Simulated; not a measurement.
Cost and result up the ladder for MnN tetraethynylporphyrin (C28H12MnN5) (46 atoms). Charge 0, multiplicity 1. Geometry: r2SCAN-D4/def2-SVP.

```
atom   x (Å)   y (Å)   z (Å)
  C1  -4.339   3.789   1.964
  C2  -3.468   3.030   1.575
  C3  -2.452   2.141   1.119
  C4  -2.843   0.948   0.490
  C5  -4.218   0.571   0.311
  C6  -4.208  -0.635  -0.325
  C7  -2.827  -0.978  -0.525
  N8  -1.995  -0.010  -0.014
  C9  -2.416  -2.167  -1.150
 C10  -3.416  -3.057  -1.636
 C11  -4.273  -3.816  -2.053
 C12  -1.068  -2.526  -1.308
 C13  -0.651  -3.764  -1.906
 C14   0.713  -3.765  -1.883
 C15   1.110  -2.527  -1.271
 N16   0.015  -1.777  -0.910
 C17   2.453  -2.169  -1.067
 C18   3.467  -3.061  -1.518
 C19   4.335  -3.824  -1.904
 C20   2.843  -0.979  -0.431
 C21   4.217  -0.636  -0.187
 C22   4.207   0.571   0.448
 C23   2.827   0.948   0.582
 N24   1.995  -0.010   0.051
 C25   2.416   2.141   1.198
 C26   3.415   3.031   1.687
 C27   4.269   3.792   2.107
 C28   1.067   2.494   1.367
 C29   0.650   3.696   2.036
 C30  -0.714   3.696   2.013
 C31  -1.110   2.494   1.332
 N32  -0.015   1.757   0.948
 H33  -5.106   4.459   2.304
 H34  -5.068   1.165   0.642
 H35  -5.047  -1.255  -0.633
 H36  -5.029  -4.484  -2.422
 H37  -1.330  -4.526  -2.284
 H38   1.403  -4.527  -2.237
 H39   5.100  -4.497  -2.245
 H40   5.067  -1.256  -0.467
 H41   5.046   1.164   0.805
 H42   5.022   4.465   2.475
 H43   1.328   4.430   2.466
 H44  -1.406   4.430   2.422
Mn45   0.006   0.172  -0.328
 N46   0.027   0.861  -1.637
```

The program on 2 threads of AMD EPYC 7R13 on a shared host and a share (18 GiB) of an NVIDIA H100 80GB HBM3. Times are rough, and most runs start from the orbitals of an earlier one. No level here is sound enough to serve as a yardstick. Binding counts from free atoms at the same level (C triplet, N quartet, H doublet, Mn sextet; other spins of the atoms weren't run), without zero-point energy or a counterpoise term.

The 6-31G sets use Cartesian d functions. B3LYP takes the VWN-RPA correlation. Single mean-field runs in def2-SVP, def2-mTZVP are fitted with def2-universal-jkfit.

Run but left out: HF/def2-SVP, MP2/def2-SVP (restricted singlet, unstable towards broken spin symmetry); HF/STO-3G, HF/6-31G (restricted singlet, unstable in another Hartree–Fock run and untested here).

```tsv
level	functions	wall time	binding energy per atom (eV)	remarks
PBE-D4/def2-SVP (with forces)	553	6 s	5.93	restricted SCF unstable in HF
BLYP-D4/def2-SVP	553	6.5 s	5.69	restricted SCF unstable in HF
PBE0-D4/def2-SVP	553	7 s	5.69	restricted SCF unstable in HF
r2SCAN-D4/def2-mTZVP	696	9.5 s	5.49	restricted SCF unstable in HF
B3LYP-D4/6-31G	350	9.5 s	5.35	restricted SCF unstable in HF
CAM-B3LYP-D4/def2-SVP	553	10 s	5.57	restricted SCF unstable in HF
r2SCAN-D4/def2-SVP (with forces)	553	11 s	5.64	restricted SCF unstable in HF
```
